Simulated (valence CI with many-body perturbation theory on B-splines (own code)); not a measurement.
W3+: electric-dipole lines

Computed by configuration interaction combined with many-body perturbation theory (CI+MBPT): three valence electrons over a frozen Dirac-Fock core [Xe] 4f14, radial functions for each j: 7 s, 7 p, 8 d, 6 f, 4 g, 1 h, with the one-electron correlation potential Σ1 (screened to all orders), the two-electron term Σ2, the three-electron term Σ3, Breit, model QED; selected single and double excitations, second order for the rest, scaled by the run's own slope (own B-spline code, finite nucleus).

Set against measurement, 56 firmly paired levels are off by 1218 cm⁻¹ on average, the worst by 2923. With 13 doubtful pairs counted in, the figures over all 69 are 1232 and 2923. The measured levels come from a selection out of J. Phys. B 45, 035001 (2012). Levels without a partner in it may be off by more, other configurations by 1,000 to 8,000 cm⁻¹.

Lines 151 to 200 of 551 in falling wavelength, among levels below 202457 cm⁻¹, chosen from the strongest by gf and those to the six lowest levels. Wavelengths and rates use the calculated energies, and at a given line strength a rate goes as λ⁻³, so a wrong wavelength makes a wrong rate. Electric multipoles are in the length gauge with retardation, E1 and E2 with the static RPA response of the core. Weak lines are less certain than strong ones. Lines between different terms over intervals too small for the method are left out, as are lines whose strength nearly cancels. Where a level lies close to another of its J and parity, the split of strength between their lines is uncertain.

Where both levels of a line are paired with measured ones, from J. Phys. B 45, 035001 (2012), the wavelength that these give stands beside the calculated one, and Miss is how far the calculated wavelength lies from it. The measured values were transcribed from the pages of the source, so a misread entry can't be ruled out. A question mark means that the comparison is doubtful, for a reason given below the table.

Names give the largest LS component (configuration and term), which can be under half, so a name can repeat, a term be missing and a line seem to break the LS rules; names also repeat where a configuration has a term twice. Letters in brackets count levels of one name in rising energy.

```csv
λ vac (nm),λ from measured levels,Miss (%),Upper,Lower,A (s⁻¹),log gf,Branch %
152.8,,,5d2 6p 2H°_11/2,5d2 6s 2G_9/2,9.44e+08,0.60,55.7
152.2,,,5d2 6d 2H_9/2 [a],5d2 6p 2G°_7/2 [b],1.42e+08,-0.31,6.5
152.2,151.6,+0.41,5d2 6p 4G°_11/2,5d2 6s 4F_9/2,1.01e+09,0.62,83.6
152.1,,,5d2 7s 4P_5/2,5d2 6p 2P°_3/2 [a],3.28e+08,-0.17,14.3
152.0,151.5,+0.35 ?,5d2 6p 4F°_5/2 [b],5d2 6s 4F_3/2,3.87e+08,-0.09,24.3
151.6,151.0,+0.43 ?,5d2 6p 4G°_9/2 [b],5d2 6s 4F_7/2,6.89e+08,0.38,39.6
151.3,,,5d2 6d 2G_9/2 [a],5d2 6p 2G°_9/2 [a],4.36e+08,0.17,18.9
151.3,,,5d2 6d 2G_7/2 [b],5d2 6p 2F°_7/2 [d],4.43e+08,0.08,17.6
151.0,,,5d2 6d 4D_5/2,5d2 6p 4D°_3/2 [c],2.42e+08,-0.30,11.4
151.0,,,5d2 7s 2G_7/2,5d2 6p 2F°_5/2 [c],1.00e+09,0.44,48.1
150.7,,,5d2 6d 4D_7/2 [a],5d2 6p 2G°_7/2 [b],2.52e+08,-0.16,11.4
150.7,,,5d2 6d 4F_7/2 [a],5d2 6p 2G°_9/2 [a],3.28e+08,-0.05,14.8
150.5,,,5d2 6d 2D_5/2 [b],5d2 6p 2P°_3/2 [a],2.72e+08,-0.26,12.6
150.5,149.8,+0.49 ?,5d2 6p 4D°_7/2,5d2 6s 4P_5/2,4.15e+08,0.05,17.3
150.3,,,5d2 6p 2F°_7/2 [d],5d2 6s 2G_9/2,4.39e+08,0.08,20.2
150.2,,,5d2 6d 2F_7/2 [b],5d2 6p 4D°_5/2 [b],2.78e+08,-0.12,12.5
150.1,,,5d2 6d 4D_3/2,5d2 6p 4D°_1/2 [b],3.05e+08,-0.38,14.2
149.8,,,5d2 6p 2D°_5/2 [b],5d2 6s 2D_3/2,2.20e+08,-0.35,9.9
149.4,149.2,+0.16,5d2 6p 2H°_9/2,5d2 6s 4F_9/2,2.65e+08,-0.05,14.2
149.2,147.6,+1.1 ?,5d2 6p 2D°_3/2 [a],5d2 6s 4F_3/2,5.34e+08,-0.15,27.9
149.0,,,5d2 6d 4G_5/2 [b],5d2 6p 4D°_5/2 [a],3.66e+08,-0.14,16.5
149.0,,,5d2 7s 2F_7/2,5d2 6p 2G°_9/2 [a],3.38e+08,-0.05,14.3
148.7,,,5d2 6d 2F_7/2 [d],5d2 6p 2F°_7/2 [d],2.68e+08,-0.15,11.5
148.6,147.5,+0.68,5d2 6p 2F°_7/2 [a],5d2 6s 4F_5/2,3.67e+08,-0.01,14.8
148.5,147.8,+0.48 ?,5d2 6p 2D°_5/2 [a],5d2 6s 4P_3/2,5.57e+08,0.04,33.4
148.4,147.7,+0.49,5d2 6p 2G°_7/2 [a],5d2 6s 4F_7/2,2.37e+08,-0.20,11.2
148.4,,,5d2 7s 2F_5/2,5d2 6p 4D°_3/2 [c],2.53e+08,-0.30,10.6
148.4,,,5d2 6d 4F_9/2,5d2 6p 4D°_7/2,2.19e+08,-0.14,10.6
148.3,,,5d2 6d 4G_7/2,5d2 6p 4D°_5/2 [a],1.98e+08,-0.28,8.9
147.9,,,5d2 6d 2P_1/2 [b],5d2 6p 4D°_3/2 [c],1.08e+09,-0.15,52.8
147.9,,,5d2 6d 2D_3/2 [d],5d2 6p 2F°_5/2 [c],4.99e+08,-0.18,25.2
147.8,147.0,+0.50,5d2 6p 4P°_3/2,5d2 6s 4P_1/2,4.55e+08,-0.23,21.6
147.7,,,5d2 6d 4F_5/2 [b],5d2 6p 2D°_3/2 [b],3.91e+08,-0.11,16.8
147.7,,,5d2 6d 4F_7/2 [b],5d2 6p 2D°_5/2 [b],6.94e+08,0.26,31.9
147.6,,,5d2 6d 2G_7/2 [a],5d2 6p 4D°_7/2,2.76e+08,-0.14,11.6
147.4,146.8,+0.44,5d2 6p 4D°_5/2 [a],5d2 6s 4F_5/2,2.18e+08,-0.37,7.7
147.4,,,5d2 7s 4F_5/2,5d2 6p 2F°_7/2 [a],5.61e+08,0.04,24.2
147.4,,,5d2 6d 2H_9/2 [b],5d2 6p 2F°_7/2 [d],1.57e+08,-0.29,6.4
147.2,,,5d2 6d 4G_7/2,5d2 6p 2F°_7/2 [a],2.32e+08,-0.22,10.5
147.1,,,5d2 6d 2P_3/2 [b],5d2 6p 4D°_5/2 [b],5.98e+08,-0.11,28.0
146.9,,,5d2 6d 4F_5/2 [b],5d2 6p 4D°_7/2,3.31e+08,-0.19,14.2
146.6,,,5d2 6d 4F_5/2 [c],5d2 6p 4D°_7/2,3.89e+08,-0.12,17.4
146.6,,,5d2 6d 2F_5/2 [a],5d2 6p 4P°_3/2,2.63e+08,-0.29,11.9
146.5,,,5d2 6d 4H_9/2,5d2 6p 2F°_7/2 [a],8.11e+08,0.42,35.8
146.4,,,5d2 6d 2H_11/2 [a],5d2 6p 2G°_9/2 [a],9.61e+08,0.57,44.8
146.3,,,5d2 6d 2G_9/2 [b],5d2 6p 4D°_7/2,1.08e+09,0.54,49.1
146.1,,,5d2 7s 2F_7/2,5d2 6p 4D°_5/2 [b],4.13e+08,0.02,17.5
146.0,,,5d2 6d 4F_5/2 [a],5d2 6p 4D°_3/2 [c],2.61e+08,-0.30,12.3
145.9,,,5d2 6p 2F°_5/2 [c],5d2 6s 2G_7/2,7.36e+08,0.15,34.0
145.8,,,5d2 6d 4D_5/2,5d2 6p 2F°_5/2 [a],9.16e+08,0.24,43.0
```

Over the 6 lines with a measured wavelength and no question mark the mean size of the miss is 0.45 %, the median 0.47 % and the largest 0.68 %. With the 5 doubtful ones counted in, the figures over all 11 are 0.50 %, 0.48 % and 1.1 %.

Doubtful pairings, in cm⁻¹ above the measured ground level. Weight is the share of the computed level that has the source's configuration and term, or its configuration where the label shows no term; it is summed over the four largest components and can fall short. A dash means that none of the four has the name.

```csv
Level,Label in the source,Measured,Computed,Difference,Weight %,Doubt
5d2 6s 4P_5/2,5d2 6s 2F,49337.0,51067.3,+1730,37,the computed level leads with another term
5d2 6p 4F°_5/2 [b],5d2(3P) 6p 4D°,98691.8,99857.3,+1166,–,the computed level leads with another term
5d2 6p 2D°_3/2 [a],5d2(3F) 6p 2D°,100449.9,101099.0,+649,50,several other levels of its configuration are doubtful pairs
5d2 6p 4G°_9/2 [b],5d2(3F) 6p 4F°,105263.4,106323.5,+1060,23,the computed level leads with another term
5d2 6p 2D°_5/2 [a],5d2(3P) 6p 4P°,115317.7,116912.9,+1595,24,"the computed level leads with another term; another computed level, with 34 % of this name, would differ by +9487"
```

The calculation behind this took 2.8 min of wall time on one thread of Intel Xeon at 2.3 GHz. The host was shared with other jobs, which can slow a run.
